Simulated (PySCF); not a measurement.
## Dipole response of Rn⁸⁵⁺ (radon, charge +85)

1s1, 2S determinant. All numbers are calculated (PySCF 2.14, the non-relativistic Hamiltonian (point nucleus), in an uncontracted even-tempered set (15 s from 290 bohr⁻², ratio 2.2; 7 p from 440 bohr⁻², ratio 2.4; 4 d from 1300 bohr⁻², ratio 2.4; 3 f from 2000 bohr⁻², ratio 2.4; 3 g from 3000 bohr⁻², ratio 2.4)). Coupled (time-dependent) response in atomic units; α is the mean over directions.

| method | mean α (bohr³) | C₆ (like pair) | S(−4) |
| --- | --- | --- | --- |
| UHF | 8.226e-08 | 1.606e-11 | 8.874e-15 |

S(−4) is the Cauchy moment in α(ω) = α(0) + S(−4) ω² + …

α(iu) at UHF:

| u (hartree) | α(iu) (bohr³) |
| --- | --- |
| 0 | 8.226e-08 |
| 300 | 8.147e-08 |
| 600 | 7.919e-08 |
| 1200 | 7.132e-08 |
| 1800 | 6.138e-08 |
| 2400 | 5.158e-08 |
| 3000 | 4.299e-08 |
| 4500 | 2.764e-08 |
| 6000 | 1.867e-08 |
| 9000 | 9.854e-09 |
| 15000 | 3.998e-09 |

A single London oscillator, α(iu) = α/(1 + u²/ω²), gives C₆ = (3/4) ω α². Matching the computed C₆ needs ω = 4 × 1.606e-11 / (3 × 8.226e-08²) = 3160 hartree.

For a non-relativistic one-electron ion the exact value is 9/(2Z⁴) = 8.227e-08 bohr³; Hartree-Fock is exact here up to the basis.

For an ion, C₆ is the dispersion term alone; charge-induced terms of lower order in 1/R come first.

A non-relativistic calculation at this Z misses sizeable relativistic shifts.
